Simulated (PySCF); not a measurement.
Values are calculated unless marked as measured or tabulated.
**GeH3NCl**

GeH3NCl is a small molecule (built as: Ge site whose three back bonds go to Cl, H, H; end group NH), neutral, doublet. The structure, one conformer, was relaxed in the gas phase by PBE0-D3(BJ)/def2-SVP. No frequency run checks that it is a minimum.

SMILES: [NH][GeH2][Cl]

Coordinates in Å:
```
Ge1     0.092    0.022   -0.528
Cl2    -0.350   -2.091   -0.288
N3      0.396    0.864    1.087
H4     -1.128    0.680   -1.184
H5      1.370    0.136   -1.369
H6      0.326    0.197    1.869
```

EPR values by unrestricted B3LYP, IGLO-III on Cl N, def2-TZVP-core on Ge, pcH-1 on H (-core: s and p functions uncontracted, three tight s functions added).

**Question.** Predict g and the largest hyperfine couplings. Where does the spin sit?

**Answer.** g = 2.0024, 2.0028, 2.0075. The spin sits on N3 (102 %, bonded to 1 Ge + 1 H) by Mulliken populations.
```tsv
atom	isotope	isotropic (MHz)	dipolar, principal values (MHz)
N3	14N	27.6	-42.7, -40.9, 83.6
H6	1H	-58.2	-51.8, -8.6, 60.4
H5	1H	72.1	-3.2, -2.8, 6.0
H4	1H	69.7	-3.2, -2.9, 6.0
Ge1	73Ge	26.6	-0.9, 0.0, 0.9
Cl2	35Cl	-2.4	-1.3, 0.6, 0.7
```

**Question.** How do the isotropic couplings move with BHandHLYP?

**Answer.** N3 27.6 to 37.3 MHz, H6 -58.2 to -67.2 MHz, H5 72.1 to 58.9 MHz, H4 69.7 to 56.7 MHz.

Hyperfine couplings lack scalar relativity, which matters from Cu on.

The 2 runs behind this took 2.7 min in all, one thread each of Arm Neoverse N1 on a shared host, launched as `OMP_NUM_THREADS=1 python cluster_run.py task.json out`.
